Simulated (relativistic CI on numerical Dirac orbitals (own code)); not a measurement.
# Fm²⁹⁺: q coefficients and field-shift factors

Calculated at this level of theory: Dirac-Coulomb-Breit CI, orbitals from a KLI potential per configuration, derivatives by finite differences, unscaled Slater integrals, QED left out (own radial code, finite nucleus).

CI space (outside the closed core [Kr] 4d10 4f14): 5s2 5p6 5d3, 5s2 5p6 5d2 5f, 5s2 5p5 5d4, 5s2 5p6 5d 5f2, 5s2 5p6 5d2 6s, 5s 5p6 5d4, 5s2 5p6 5d2 6p, 5s2 5p6 5d 5f 6s. Levels of other configurations are missing.

With x = (α/α₀)² − 1 an excitation energy changes as ω = ω₀ + qx; K = 2q/ω₀ is the relative enhancement. Terms are leading LS components, so labels can repeat. The field-shift factor is F = δν/δ⟨r²⟩ for the transition from the lowest level.

Lowest level 5s2 5p6 5d3 4F_3/2.

```csv
Level,ω₀ (cm⁻¹),q (cm⁻¹),F (GHz/fm²)
5s2 5p6 5d3 4F_5/2,135189,155200,25.6
5s2 5p6 5d3 4P_3/2,147386,152900,25.2
5s2 5p6 5d3 4P_1/2,159122,154100,25.1
5s2 5p6 5d3 2G_7/2,159528,157600,26.4
5s2 5p6 5d3 2H_9/2,161346,154100,27.1
5s2 5p6 5d3 2D_5/2,209059,162400,27.4
5s2 5p6 5d3 4F_7/2,290765,308400,51.9
5s2 5p6 5d3 4F_9/2,302851,311200,53.5
5s2 5p6 5d3 4P_3/2,309295,310200,50.5
5s2 5p6 5d3 2P_1/2,315975,310300,53.1
5s2 5p6 5d3 4P_5/2,319159,305900,48.3
5s2 5p6 5d3 2H_11/2,325974,309900,55
5s2 5p6 5d3 2D_5/2,338971,314100,50.9
```

At this charge energies of transitions that change n are usually good to better than 1 %, and those within a shell (Δn = 0) to a few per cent. Terms inside the open d or f shell come out 10 to 20 % too wide with unscaled integrals.

Task: Which transition from the lowest level has the largest |K|?

Result: 5s2 5p6 5d3 4F_5/2 at 135189 cm⁻¹, K = 2.3.
